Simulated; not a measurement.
Results of a calculation; reference values are marked as such.
Species: Es+. Configuration: [Rn] 5f11 7s1 (the NIST ground configuration). Level of theory: non-relativistic Kohn-Sham, TPSS, spin-polarised, spherical densities, point nucleus; open shells are filled with parallel spins first (spin-orbit coupling, left out, can overturn this in heavy ions); meta-GGA in the generalised Kohn-Sham scheme; relativity is left out, which matters for an element this heavy (a radial shooting solver on a logarithmic mesh with Libxc functionals).

Normalised radial functions P(r) = r R(r), r in bohr:

r,5f up
0.001141,0.0000
0.001338,0.0000
0.001571,0.0000
0.001858,0.0000
0.00218,0.0000
0.002559,0.0000
0.003003,0.0000
0.003524,0.0000
0.004135,0.0000
0.004891,0.0000
0.00574,0.0000
0.006736,0.0000
0.007905,0.0001
0.009276,0.0001
0.01097,0.0003
0.01288,0.0005
0.01511,0.0008
0.01773,0.0015
0.02081,0.0026
0.02462,0.0047
0.02889,0.0081
0.0339,0.0137
0.03978,0.0228
0.04669,0.0371
0.05523,0.0603
0.06481,0.0930
0.07606,0.1391
0.08925,0.2006
0.1047,0.2773
0.1229,0.3651
0.1454,0.4582
0.1706,0.5304
0.2002,0.5638
0.235,0.5345
0.2757,0.4237
0.3262,0.2139
0.3828,-0.0596
0.4492,-0.3702
0.5271,-0.6694
0.6186,-0.9051
0.7318,-1.0427
0.8588,-1.0586
1.008,-0.9813
1.183,-0.8432
1.388,-0.6771
1.642,-0.5025
1.927,-0.3557
2.261,-0.2363
2.653,-0.1461
3.113,-0.0836
3.654,-0.0444
4.322,-0.0211
5.072,-0.0091
5.952,-0.0033
6.985,-0.0010
8.197,-0.0003
9.696,0.0000
11.38,0.0000
13.35,0.0000

5f up: eigenvalue -19.791 eV, 1 radial node at r = 0.371 bohr, <r> = 1.05 bohr, 90 % of the charge inside 1.66 bohr.

Time and hardware: the calculation behind this took 0.31 s of wall time on one thread (processor not recorded).
